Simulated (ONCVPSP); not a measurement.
**lanthanum: ONCV pseudisation with LDA (Perdew-Zunger), scalar-relativistic reference atom.**

ONCVPSP 4.0.1 input, shortened (lines: element, Z, core and valence counts, functional; n l f; lmax; l rc ep ncon nbas qcut; lloc lpopt rc5 dvloc0; l nproj debl; icmod fcfact rcfact), LDA (Perdew-Zunger), scalar-relativistic:

```
  La 57.00   11    2        3      upf
    1    0    2.00
    2    0    2.00
    2    1    6.00
    3    0    2.00
    3    1    6.00
    3    2   10.00
    4    0    2.00
    4    1    6.00
    4    2   10.00
    5    0    2.00
    5    1    6.00
    5    2    1.00
    6    0    2.00
    3
    0    3.05    0.00    4    9    2.70
    1    3.70    0.06    4    8    2.60
    2    3.60    0.00    4    8    3.80
    3    3.35    0.03    4    8    3.60
    4    2    2.65    0.00
    0    2    1.50
    1    2    2.20
    2    2    3.50
    3    2    3.90
    3    2.00    1.30
```

All-electron outer shells of the reference configuration (LDA (Perdew-Zunger), scalar-relativistic, ld1.x):

```
shell  level (eV)  outermost node (bohr)  outermost maximum (bohr)
   6s       -3.82                   1.86                      3.74
   5d       -3.21                   0.95                      2.24
```

(1) Is a potential produced?

Results:

(1) No. ONCVPSP 4.0.1 stopped with "optimize: ERROR ps0norm > uunorm, code will stop": the continuity conditions at rc already need more norm inside rc than the all-electron wave has, so norm conservation cannot be met. It happened in the s channel.

The ONCVPSP run behind this lasted 0.36 s of wall time on one thread (processor not recorded).
